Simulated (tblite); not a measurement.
Record of a relaxation.

Compound: C6H10BN.
Numbering: `[CH3:1][C:2]#[N+:3][BH2-:4][C:5]1=[C:6]([CH3:7])[CH2:8]1` (hydrogens: H9, H10, H11 on C1; H12, H13 on B4; H14, H15, H16 on C7; H17, H18 on C8)
Bond orders are those of one Lewis drawing.

Computed with GFN2-xTB (tblite), gas phase: L-BFGS steps from a force-field or distance-geometry start until the largest atomic force falls under 0.01 eV/Å. 11 of its 96 geometries are shown.

Step 0: E = -597.8332 eV, largest atomic force 2.594 eV/Å
```
atom  x, y, z in Å  |  force x, y, z in eV/Å
C1      4.026    0.325   -0.163   -0.975  -0.400  -1.086
C2      2.644   -0.186   -0.377    0.939  -0.085   0.322
N3      1.583   -0.623   -0.521    0.335  -0.127  -0.050
B4      0.211   -1.178   -0.723   -0.012   0.132   0.382
C5     -0.822   -0.017   -0.483   -2.565  -0.233   0.306
C6     -2.121    0.231   -0.213    1.963  -1.113  -0.141
C7     -3.489   -0.282    0.081   -0.089  -0.094   0.270
C8     -1.216    1.420   -0.398   -1.198   0.459  -0.083
H9      4.779   -0.292   -0.723   -0.852   0.438   0.332
H10     4.019    1.351   -0.593    0.235  -0.546   0.497
H11     4.317    0.297    0.889   -0.314   0.192  -0.164
H12    -0.021   -2.062    0.058    0.456   0.211   0.196
H13     0.092   -1.655   -1.795    0.341   0.170  -0.462
H14    -3.591   -1.361   -0.177    0.340   0.672   0.266
H15    -3.711   -0.160    1.179    0.106  -0.056  -1.008
H16    -4.272    0.236   -0.510    0.473   0.008   0.404
H17    -1.493    1.978   -1.319    0.869   0.199   0.670
H18    -0.947    1.986    0.511   -0.051   0.174  -0.651
```

Step 10: E = -598.2701 eV, largest atomic force 0.189 eV/Å
```
atom  x, y, z in Å  |  force x, y, z in eV/Å
C1      3.962    0.301   -0.193    0.007   0.046   0.011
C2      2.642   -0.224   -0.371   -0.086   0.066  -0.016
N3      1.579   -0.635   -0.523   -0.089   0.093  -0.001
B4      0.216   -1.171   -0.713    0.119  -0.011  -0.062
C5     -0.873   -0.057   -0.479   -0.075  -0.022   0.054
C6     -2.126    0.183   -0.200    0.179   0.060  -0.008
C7     -3.488   -0.289    0.092    0.066   0.081  -0.039
C8     -1.278    1.403   -0.395   -0.082  -0.016   0.037
H9      4.679   -0.306   -0.745    0.013  -0.025   0.024
H10     4.007    1.325   -0.564   -0.040   0.006  -0.041
H11     4.224    0.307    0.866    0.004  -0.066   0.005
H12     0.112   -2.031    0.109    0.024  -0.073  -0.045
H13     0.202   -1.586   -1.838    0.006   0.000   0.079
H14    -3.561   -1.350   -0.152   -0.064   0.074   0.025
H15    -3.724   -0.152    1.150    0.007   0.004  -0.030
H16    -4.214    0.278   -0.492   -0.046  -0.057   0.006
H17    -1.388    2.009   -1.296    0.051  -0.107   0.021
H18    -0.980    2.002    0.467    0.006  -0.055  -0.019
```

Step 19: E = -598.2866 eV, largest atomic force 0.095 eV/Å
```
atom  x, y, z in Å  |  force x, y, z in eV/Å
C1      3.949    0.312   -0.195   -0.008   0.007   0.001
C2      2.620   -0.180   -0.375   -0.025   0.008  -0.010
N3      1.553   -0.579   -0.521   -0.021  -0.079  -0.003
B4      0.223   -1.180   -0.712    0.069  -0.041  -0.029
C5     -0.879   -0.091   -0.453   -0.016  -0.033  -0.010
C6     -2.130    0.174   -0.197    0.030   0.059  -0.016
C7     -3.499   -0.273    0.090    0.041   0.043   0.001
C8     -1.260    1.377   -0.386   -0.057   0.015  -0.006
H9      4.652   -0.315   -0.741    0.018  -0.007  -0.044
H10     4.008    1.333   -0.569    0.056   0.045   0.014
H11     4.206    0.291    0.863    0.026   0.049   0.054
H12     0.165   -2.071    0.082    0.011   0.003   0.009
H13     0.224   -1.580   -1.840   -0.025   0.037  -0.002
H14    -3.585   -1.335   -0.142   -0.070   0.046   0.044
H15    -3.723   -0.119    1.149   -0.069  -0.017  -0.024
H16    -4.224    0.289   -0.500    0.000  -0.020   0.020
H17    -1.340    1.964   -1.301    0.020  -0.034   0.012
H18    -0.969    1.987    0.471    0.020  -0.083  -0.012
```

Step 28: E = -598.2972 eV, largest atomic force 0.052 eV/Å
```
atom  x, y, z in Å  |  force x, y, z in eV/Å
C1      3.945    0.338   -0.193   -0.003  -0.005  -0.004
C2      2.607   -0.135   -0.375   -0.009  -0.026  -0.004
N3      1.555   -0.573   -0.524   -0.034  -0.008  -0.010
B4      0.234   -1.199   -0.717    0.016  -0.023  -0.012
C5     -0.891   -0.137   -0.440   -0.009  -0.031   0.006
C6     -2.138    0.155   -0.194   -0.006   0.022   0.001
C7     -3.523   -0.249    0.095    0.032   0.003  -0.002
C8     -1.241    1.337   -0.385   -0.040   0.009   0.018
H9      4.626   -0.308   -0.746    0.044  -0.005  -0.019
H10     4.044    1.358   -0.559   -0.033   0.036  -0.015
H11     4.205    0.309    0.864    0.008   0.013   0.046
H12     0.211   -2.109    0.058   -0.004   0.012  -0.010
H13     0.223   -1.563   -1.856    0.025  -0.012  -0.005
H14    -3.642   -1.312   -0.114   -0.030   0.014   0.010
H15    -3.760   -0.075    1.148    0.002   0.027  -0.031
H16    -4.236    0.316   -0.509    0.051   0.005   0.009
H17    -1.290    1.921   -1.304   -0.018  -0.022   0.033
H18    -0.936    1.935    0.474    0.008  -0.010  -0.011
```

Step 38: E = -598.3045 eV, largest atomic force 0.050 eV/Å
```
atom  x, y, z in Å  |  force x, y, z in eV/Å
C1      3.937    0.357   -0.191    0.006   0.018  -0.004
C2      2.610   -0.144   -0.376    0.000  -0.001   0.004
N3      1.557   -0.577   -0.532    0.003  -0.032   0.005
B4      0.248   -1.225   -0.738   -0.027  -0.021   0.012
C5     -0.894   -0.183   -0.445    0.001  -0.012   0.002
C6     -2.134    0.119   -0.174   -0.009   0.008  -0.012
C7     -3.537   -0.223    0.101    0.019   0.009   0.000
C8     -1.231    1.294   -0.368   -0.001   0.000  -0.004
H9      4.641   -0.268   -0.741    0.005  -0.011  -0.008
H10     4.008    1.379   -0.559   -0.020   0.041  -0.020
H11     4.200    0.342    0.867   -0.017  -0.010   0.027
H12     0.234   -2.139    0.031    0.010  -0.016  -0.020
H13     0.254   -1.576   -1.881   -0.003  -0.007   0.008
H14    -3.719   -1.282   -0.078    0.028   0.021   0.003
H15    -3.786    0.002    1.141    0.001   0.013  -0.018
H16    -4.199    0.365   -0.538    0.001  -0.014   0.014
H17    -1.295    1.881   -1.284    0.010   0.023   0.019
H18    -0.903    1.883    0.489   -0.005  -0.008  -0.007
```

Step 48: E = -598.3087 eV, largest atomic force 0.084 eV/Å
```
atom  x, y, z in Å  |  force x, y, z in eV/Å
C1      3.912    0.380   -0.191    0.026   0.020   0.000
C2      2.599   -0.157   -0.382    0.021  -0.031   0.027
N3      1.561   -0.625   -0.531   -0.001   0.027  -0.005
B4      0.249   -1.261   -0.744   -0.083   0.002  -0.014
C5     -0.883   -0.202   -0.446   -0.017  -0.022  -0.012
C6     -2.123    0.114   -0.183    0.004  -0.009   0.033
C7     -3.531   -0.201    0.098    0.016   0.009   0.001
C8     -1.209    1.281   -0.356    0.071  -0.041  -0.006
H9      4.640   -0.222   -0.735   -0.017  -0.019  -0.022
H10     3.951    1.403   -0.563   -0.011   0.035   0.002
H11     4.170    0.373    0.868   -0.029   0.013   0.013
H12     0.233   -2.195    0.004   -0.035   0.047  -0.002
H13     0.258   -1.599   -1.891   -0.019   0.003  -0.003
H14    -3.721   -1.265   -0.048   -0.006   0.043   0.019
H15    -3.780    0.067    1.128    0.025  -0.036  -0.012
H16    -4.188    0.377   -0.556    0.023  -0.040  -0.022
H17    -1.268    1.886   -1.260    0.041  -0.010   0.008
H18    -0.878    1.851    0.512   -0.009   0.008  -0.002
```

Step 57: E = -598.3208 eV, largest atomic force 0.083 eV/Å
```
atom  x, y, z in Å  |  force x, y, z in eV/Å
C1      3.799    0.467   -0.190   -0.027  -0.011   0.005
C2      2.551   -0.206   -0.384   -0.063  -0.007  -0.009
N3      1.554   -0.756   -0.541   -0.005   0.008  -0.034
B4      0.235   -1.373   -0.786   -0.018  -0.017   0.017
C5     -0.847   -0.278   -0.446   -0.030  -0.018  -0.036
C6     -2.072    0.099   -0.197    0.022   0.021   0.073
C7     -3.494   -0.132    0.093    0.011  -0.019  -0.023
C8     -1.084    1.215   -0.303    0.033  -0.003  -0.010
H9      4.589   -0.059   -0.726    0.002   0.003   0.012
H10     3.727    1.487   -0.569   -0.006   0.004  -0.006
H11     4.038    0.497    0.873    0.027   0.000   0.013
H12     0.168   -2.328   -0.073    0.029   0.024  -0.006
H13     0.236   -1.665   -1.947   -0.001   0.014   0.037
H14    -3.728   -1.196    0.073    0.028  -0.003   0.010
H15    -3.740    0.268    1.080   -0.018  -0.016  -0.079
H16    -4.115    0.376   -0.648   -0.012   0.019   0.039
H17    -1.073    1.855   -1.183   -0.018   0.010  -0.005
H18    -0.755    1.734    0.597    0.045  -0.007   0.002
```

Step 66: E = -598.3266 eV, largest atomic force 0.057 eV/Å
```
atom  x, y, z in Å  |  force x, y, z in eV/Å
C1      3.720    0.510   -0.186    0.018  -0.002   0.029
C2      2.510   -0.224   -0.383   -0.008   0.015  -0.016
N3      1.540   -0.811   -0.567   -0.047  -0.032   0.001
B4      0.222   -1.432   -0.809    0.000   0.009  -0.003
C5     -0.836   -0.317   -0.456    0.011  -0.020   0.002
C6     -2.037    0.108   -0.176   -0.007  -0.029   0.021
C7     -3.468   -0.095    0.088    0.022  -0.007  -0.004
C8     -1.003    1.181   -0.273   -0.001   0.016  -0.001
H9      4.540    0.025   -0.714    0.018  -0.009  -0.038
H10     3.590    1.521   -0.571    0.017   0.034  -0.013
H11     3.964    0.560    0.875   -0.023  -0.001   0.035
H12     0.157   -2.389   -0.098    0.006   0.020  -0.022
H13     0.216   -1.706   -1.972   -0.009  -0.032   0.020
H14    -3.699   -1.158    0.127   -0.012  -0.022  -0.012
H15    -3.744    0.363    1.039   -0.008   0.014   0.018
H16    -4.070    0.370   -0.695    0.000   0.009  -0.011
H17    -0.981    1.840   -1.138    0.005   0.027  -0.023
H18    -0.631    1.660    0.631    0.017   0.011   0.016
```

Step 76: E = -598.3280 eV, largest atomic force 0.021 eV/Å
```
atom  x, y, z in Å  |  force x, y, z in eV/Å
C1      3.712    0.515   -0.186    0.007   0.002   0.008
C2      2.501   -0.216   -0.393    0.008   0.007  -0.013
N3      1.537   -0.814   -0.575   -0.006  -0.008  -0.019
B4      0.219   -1.437   -0.812   -0.012   0.010   0.004
C5     -0.833   -0.316   -0.458   -0.005  -0.006   0.008
C6     -2.030    0.109   -0.164    0.006  -0.008  -0.013
C7     -3.463   -0.095    0.089    0.002   0.010  -0.004
C8     -0.995    1.182   -0.270    0.010  -0.016   0.005
H9      4.533    0.029   -0.713    0.001   0.001  -0.001
H10     3.593    1.530   -0.566   -0.001  -0.001   0.005
H11     3.945    0.556    0.878   -0.004   0.002   0.004
H12     0.158   -2.387   -0.096   -0.001   0.002   0.016
H13     0.206   -1.729   -1.970   -0.003   0.003   0.001
H14    -3.696   -1.159    0.123    0.009   0.000  -0.009
H15    -3.752    0.362    1.037    0.009   0.005   0.011
H16    -4.056    0.371   -0.700   -0.005   0.002  -0.005
H17    -0.977    1.845   -1.134   -0.012  -0.005  -0.001
H18    -0.611    1.659    0.631   -0.001   0.000   0.004
```

Step 86: E = -598.3287 eV, largest atomic force 0.019 eV/Å
```
atom  x, y, z in Å  |  force x, y, z in eV/Å
C1      3.702    0.524   -0.186   -0.004  -0.004   0.005
C2      2.495   -0.211   -0.412    0.014   0.005  -0.002
N3      1.538   -0.817   -0.597   -0.015  -0.006  -0.005
B4      0.220   -1.447   -0.814   -0.006   0.009   0.004
C5     -0.829   -0.326   -0.455   -0.003  -0.003  -0.006
C6     -2.025    0.105   -0.161    0.005   0.003  -0.018
C7     -3.460   -0.087    0.088    0.001   0.003   0.001
C8     -0.986    1.173   -0.264    0.012  -0.008  -0.003
H9      4.530    0.043   -0.707   -0.004   0.015   0.005
H10     3.586    1.543   -0.557   -0.003  -0.016  -0.003
H11     3.919    0.555    0.882    0.007   0.002   0.000
H12     0.169   -2.389   -0.085    0.010   0.006  -0.007
H13     0.192   -1.748   -1.970   -0.005  -0.006   0.014
H14    -3.700   -1.149    0.122   -0.009  -0.008  -0.001
H15    -3.745    0.374    1.034   -0.005  -0.003   0.014
H16    -4.048    0.382   -0.703    0.004   0.001  -0.002
H17    -0.967    1.836   -1.129    0.005   0.005   0.011
H18    -0.600    1.646    0.638   -0.004   0.005  -0.007
```

Step 95: E = -598.3290 eV, largest atomic force 0.008 eV/Å
```
atom  x, y, z in Å  |  force x, y, z in eV/Å
C1      3.697    0.526   -0.184   -0.003   0.000  -0.005
C2      2.495   -0.213   -0.422    0.002  -0.001   0.003
N3      1.538   -0.819   -0.613   -0.006  -0.005   0.002
B4      0.219   -1.450   -0.815   -0.001   0.002  -0.001
C5     -0.828   -0.327   -0.457    0.001  -0.001   0.001
C6     -2.023    0.106   -0.166    0.003   0.002  -0.004
C7     -3.458   -0.085    0.086    0.002   0.002   0.000
C8     -0.981    1.171   -0.263    0.003  -0.002   0.001
H9      4.533    0.055   -0.703   -0.001  -0.002   0.003
H10     3.575    1.544   -0.553    0.000   0.004   0.005
H11     3.907    0.554    0.885    0.001   0.002  -0.008
H12     0.179   -2.386   -0.075    0.000   0.006  -0.003
H13     0.177   -1.766   -1.966    0.005  -0.005   0.002
H14    -3.701   -1.146    0.117    0.000  -0.002  -0.007
H15    -3.739    0.372    1.036   -0.003   0.001   0.003
H16    -4.046    0.389   -0.702   -0.004   0.002   0.004
H17    -0.957    1.838   -1.124    0.000  -0.004   0.002
H18    -0.597    1.642    0.642    0.000   0.000   0.001
```

Task: Summarise the path.

Result: The energy falls by 47.84 kJ/mol from step 0 to step 95; nine tenths of that is first reached at step 15. It falls at every step. The largest force goes from 2.594 to 0.008 eV/Å. Among the bonds C1–C2 changes most, from 1.489 to 1.431 Å; the atoms move by 0.382 Å rms after alignment.

Task: Follow the three bonds and two angles with the largest change from start to end.

Result: 
```tsv
step	E above end (kJ/mol)	largest force (eV/Å)	C1–C2 (Å)	C5=C6 (Å)	C7–H15 (Å)	B4–C5–C6 (°)	B4–C5–C8 (°)
0	47.84	2.594	1.489	1.350	1.127	142.9	153.3
4	13.01	0.619	1.435	1.309	1.083	144.9	151.9
8	6.81	0.174	1.437	1.306	1.093	145.3	151.3
12	5.17	0.101	1.430	1.304	1.092	146.1	150.5
17	4.40	0.119	1.429	1.304	1.092	146.8	149.8
21	3.77	0.112	1.430	1.303	1.092	149.2	147.4
25	3.22	0.059	1.432	1.304	1.092	150.1	146.4
29	3.01	0.059	1.430	1.304	1.093	150.7	145.7
33	2.68	0.088	1.432	1.304	1.091	151.5	144.9
37	2.39	0.046	1.431	1.304	1.092	151.7	144.7
41	2.26	0.052	1.431	1.305	1.092	152.4	144.2
45	2.14	0.066	1.432	1.305	1.093	152.0	144.6
50	1.67	0.179	1.431	1.306	1.092	152.1	144.7
54	1.09	0.102	1.432	1.304	1.091	152.1	144.3
58	0.72	0.070	1.431	1.305	1.094	152.6	143.9
62	0.45	0.072	1.432	1.304	1.091	153.5	143.0
66	0.23	0.057	1.430	1.304	1.091	153.6	143.0
70	0.16	0.021	1.431	1.304	1.092	153.7	142.8
74	0.12	0.033	1.430	1.304	1.092	153.4	143.2
78	0.08	0.023	1.431	1.304	1.091	153.5	143.1
83	0.06	0.018	1.431	1.304	1.092	153.4	143.3
87	0.03	0.018	1.431	1.304	1.091	153.7	142.9
91	0.01	0.013	1.430	1.304	1.091	153.6	143.0
95	0.00	0.008	1.431	1.304	1.091	153.6	143.0
```

The cost below is that of the whole relaxation. Hardware: Arm Neoverse N1, one thread, shared host with 64 logical CPUs at a one-minute load of 61. Cost: 0.95 s wall.
